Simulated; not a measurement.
Kinetic energies: the exact non-interacting value of the Kohn-Sham orbitals and orbital-free approximations, in hartree. Species: Ba+ [Xe] 6s1; Yb+ [Xe] 4f14 6s1; At2+ [Hg] 6p3; Cm3+ [Rn] 5f7; I2+ [Kr] 4d10 5s2 5p3. All-electron calculation, non-relativistic Kohn-Sham, PBE, spin-polarised, spherical densities, point nucleus. Program: a radial shooting solver on a logarithmic mesh with Libxc functionals. Every spin shell is full or empty, so the densities are truly spherical. Functionals are evaluated on that one density, not self-consistently.

functional          Ba+      Yb+     At2+     Cm3+      I2+
exact           7882.87  13391.4  21265.0  28390.5  6916.48
Thomas-Fermi     7476.7    12736    20305    27159   6556.1
TF + vW           10634    17703    27681    36612   9376.9
TF + vW/5        8108.2    13730    21780    29050   7120.3
LC94             7885.7    13384    21273    28403   6920.8
revAPBEK         7902.5    13408    21306    28443   6936.2
Perdew 92        7828.2    13289    21126    28211   6870.1
Thakkar          7832.3    13283    21099    28160   6875.2
Pearson          7810.7    13265    21093    28172   6853.7
LKT              9328.8    15627    24575    32614   8214.3
PG1              9016.1    15135    23844    31677   7935.1
DePristo-Kress   7871.8    13357    21225    28337   6909.1
Ernzerhof        7847.9    13319    21168    28263   6888.1

Time and hardware: 5 timed runs behind this took 0.46 to 0.69 s of wall time each (median 0.61 s), on one thread (processor not recorded).
